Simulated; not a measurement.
Reaction (redistribution): `[CH3][AlH][SiH2]S` + `OC1([SiH2]F)BC1` → `[CH3][AlH][C]1(O)BC1` + `F[SiH2][SiH2]S`

Gas-phase electronic energies from the program, PBE0-D4/def2-TZVP geometries. CCSD(T)/CBS adds triple-zeta CCSD(T) − MP2 to the extrapolated MP2 energy (def2 sets, frozen cores). DFT in def2-TZVPP. One conformer a species, not always the lowest.

`[CH3][AlH][SiH2]S`:

Cartesian coordinates in Å:
```
C -1.704 0.350 -1.605
Al 0.061 0.618 -0.817
Si 0.711 -0.556 1.247
S 2.722 0.038 1.726
H -2.349 -0.312 -1.024
H -2.220 1.309 -1.724
H -1.607 -0.073 -2.612
H 1.102 1.602 -1.510
H 0.644 -2.040 1.092
H -0.199 -0.231 2.386
H 2.839 -0.705 2.840
```

`OC1([SiH2]F)BC1`:

Z-matrix (Å, degrees):
```
C
Si 1 1.852
C 1 1.550 2 113.0
O 1 1.422 2 113.9 3 135.9
B 1 1.532 2 123.4 3 -66.7
F 2 1.603 1 109.7 3 157.2
H 2 1.483 1 110.7 3 -85.0
H 2 1.486 1 110.2 3 38.2
H 3 1.086 1 116.7 2 2.4
H 3 1.091 1 116.9 2 139.7
H 4 0.962 1 108.0 2 89.4
H 5 1.183 1 146.8 2 -100.1
```

`[CH3][AlH][C]1(O)BC1`:

Cartesian coordinates in Å:
```
C -1.762 0.745 -1.232
Al -0.906 -0.455 0.041
C 0.991 -0.865 0.238
O 1.323 -1.989 0.982
B 1.900 0.135 -0.322
C 0.993 0.652 0.824
H -2.513 1.379 -0.751
H -1.048 1.392 -1.746
H -2.287 0.162 -1.997
H -1.698 -1.381 1.072
H 0.518 -2.368 1.352
H 2.901 0.384 -0.903
H 0.100 1.287 0.683
H 1.486 0.923 1.759
```

`F[SiH2][SiH2]S`:

```xyz
9

F    -1.667    0.221   -1.358
Si   -1.328    0.186    0.215
Si    1.006    0.202    0.416
S     1.798   -1.333   -0.851
H    -1.984    1.363    0.843
H    -1.905   -1.062    0.776
H     1.418   -0.169    1.794
H     1.569    1.542    0.094
H     1.092   -0.950   -1.929
```

Task: Is it downhill or uphill in electronic energy at CCSD(T)/CBS, and by how much? (An estimate is asked.)

Result: the program gave: Uphill: ΔE = +7.5 kJ/mol.

Task: What do these levels give: PBE-D4, ωB97X-V, B2PLYP, HF/def2-TZVPP, CCSD/def2-TZVPP, MP2/def2-QZVPP? (Best estimate.)

Result: The calculation gave: PBE-D4 -3.5, ωB97X-V 10.9, B2PLYP 9.8, HF/def2-TZVPP 35.9, CCSD/def2-TZVPP 15.3, MP2/def2-QZVPP 5.4 kJ/mol.

Largest T1 diagnostic among the species: 0.014.

The D4 term adds −3.3 kJ/mol with B3LYP and −1.8 kJ/mol with PBE0; it sums over pairs of atoms, weighted by their polarisabilities, and B3LYP, whose exchange is more repulsive, gets the larger term. From PBE to PBE0 (25 % exact exchange), in def2-TZVPP and without D4, ΔE moves by +6.9 kJ/mol.

B3LYP here is the variant with VWN-RPA as its local correlation; programs differ in this.

Wall times of runs on species here (9 to 14 atoms): PBE-D4/def2-TZVPP single point (4 runs), 2.5 to 3.8 s each on 2 to 4 threads; PBE0-D4/def2-TZVPP single point (4 runs), 3 to 4.7 s each on 2 to 4 threads; wB97X-V/def2-TZVPP single point (4 runs), 7.5 to 13 s each on 2 to 4 threads; PBE0-D4/def2-TZVP relaxation (4 runs), 61 s to 4.6 min each on 2 to 4 threads; PBE0-D4/def2-TZVP vibrational analysis, 2.8 min on 2 threads; CCSD(T)/def2-TZVPP single point (4 runs), 89 s to 9.4 min each on 2 to 4 threads. They ran on Arm Neoverse V1 or Intel Xeon Platinum 8488C. The hosts were shared, so the times are rough. The program was a development build.
